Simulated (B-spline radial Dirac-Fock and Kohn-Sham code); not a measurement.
These are calculated numbers from a radial B-spline solver; the model is the independent-particle Dirac-Slater model, thresholds from Dirac-Fock. Kinetic energies are from the vacuum level. Open shells are spread statistically over j, without multiplet splitting. Without correlation, outer binding energies are uncertain by a few eV, most for open f shells.

Question: A free atom or ion in its tabulated ground configuration is ionised with Ga Kα (9251.7 eV) photons and gives these photoelectron lines. Identify it and assign the lines.

| kinetic energy (eV) | relative cross section |
| --- | --- |
| 4016.0 | 36.1 |
| 4369.8 | 52.6 |
| 5153.9 | 100.0 |
| 5714.5 | 76.5 |
| 5873.1 | 98.3 |
| 7871.4 | 11.2 |
| 8030.1 | 14.2 |
| 8233.9 | 25.3 |
| 8488.8 | 16.2 |
| 8526.4 | 20.8 |
| 8862.9 | 2.9 |
| 8872.1 | 3.5 |
| 8909.6 | 2.9 |
| 8972.3 | 3.4 |
| 9018.6 | 5.8 |
| 9113.9 | 3.0 |
| 9120.8 | 3.8 |
| 9164.5 | 0.63 |
| 9185.2 | 0.65 |
| 9194.0 | 1.1 |

Answer: Th⁴⁺, [Xe] 4f14 5d10 6s2 6p6. Binding energies are hν less the kinetic energy: 3s 5235.7 eV, 3p1/2 4881.9 eV, 3p3/2 4097.8 eV, 3d3/2 3537.2 eV, 3d5/2 3378.6 eV, 4s 1380.3 eV, 4p1/2 1221.6 eV, 4p3/2 1017.8 eV, 4d3/2 762.9 eV, 4d5/2 725.3 eV, 4f5/2 388.8 eV, 4f7/2 379.6 eV, 5s 342.1 eV, 5p1/2 279.4 eV, 5p3/2 233.1 eV, 5d3/2 137.8 eV, 5d5/2 130.9 eV, 6s 87.23 eV, 6p1/2 66.48 eV, 6p3/2 57.66 eV.

Question: A free atom or ion in its tabulated ground configuration is ionised with 3260 eV photons and gives these photoelectron lines. Identify it and assign the lines.

```
kinetic energy (eV)  relative cross section
             1404.8                    49.3
             1595.7                    53.4
             1642.3                   100.0
             2934.3                     8.5
             3001.8                     6.4
             3008.8                    11.9
             3125.2                     1.8
             3126.2                     2.6
             3187.9                     1.2
             3201.2                    0.13
             3201.9                    0.24
```

Answer: Br⁴⁺, [Ar] 3d10 4s2 4p1. Binding energies are hν less the kinetic energy: 2s 1855.2 eV, 2p1/2 1664.3 eV, 2p3/2 1617.7 eV, 3s 325.7 eV, 3p1/2 258.2 eV, 3p3/2 251.2 eV, 3d3/2 134.8 eV, 3d5/2 133.8 eV, 4s 72.06 eV, 4p1/2 58.83 eV, 4p3/2 58.07 eV.

Question: A free atom or ion in its tabulated ground configuration is ionised with 725 eV photons and gives these photoelectron lines. Identify it and assign the lines.

```tsv
kinetic energy (eV)	relative cross section
11.33	4.3
116.0	19.9
316.3	24.5
335.8	39.4
571.6	2.0
595.8	77.2
599.9	100.0
613.3	1.5
631.4	4.7
690.1	3.4
692.0	5.0
```

Answer: Hg²⁺, [Xe] 4f14 5d10. Binding energies are hν less the kinetic energy: 4p1/2 713.7 eV, 4p3/2 609.0 eV, 4d3/2 408.7 eV, 4d5/2 389.2 eV, 5s 153.4 eV, 4f5/2 129.2 eV, 4f7/2 125.1 eV, 5p1/2 111.7 eV, 5p3/2 93.58 eV, 5d3/2 34.86 eV, 5d5/2 32.98 eV.

Question: A free atom or ion in its tabulated ground configuration is ionised with 2480 eV photons and gives these photoelectron lines. Identify it and assign the lines.

| kinetic energy (eV) | relative cross section |
| --- | --- |
| 669.9 | 12.7 |
| 856.7 | 12.9 |
| 1170.5 | 50.2 |
| 1465.5 | 69.1 |
| 1522.1 | 100.0 |
| 1912.4 | 77.9 |
| 1927.3 | 97.6 |
| 2020.5 | 4.5 |
| 2097.8 | 4.5 |
| 2175.7 | 13.7 |
| 2292.0 | 14.4 |
| 2303.8 | 20.4 |
| 2372.9 | 1.0 |
| 2399.1 | 0.91 |
| 2413.7 | 2.5 |
| 2426.2 | 4.3 |
| 2427.8 | 5.3 |

Answer: Bk⁴⁺, [Rn] 5f7. Binding energies are hν less the kinetic energy: 4s 1810.1 eV, 4p1/2 1623.3 eV, 4p3/2 1309.5 eV, 4d3/2 1014.5 eV, 4d5/2 957.9 eV, 4f5/2 567.6 eV, 4f7/2 552.7 eV, 5s 459.5 eV, 5p1/2 382.2 eV, 5p3/2 304.3 eV, 5d3/2 188.0 eV, 5d5/2 176.2 eV, 6s 107.1 eV, 6p1/2 80.93 eV, 6p3/2 66.31 eV, 5f5/2 53.80 eV, 5f7/2 52.16 eV.

Timing: of two of the runs behind this, the shorter needed 2.9 s of wall time and the longer 13 s, on one thread of Arm Neoverse N1 or Arm Neoverse V1. The hosts were shared with other jobs.
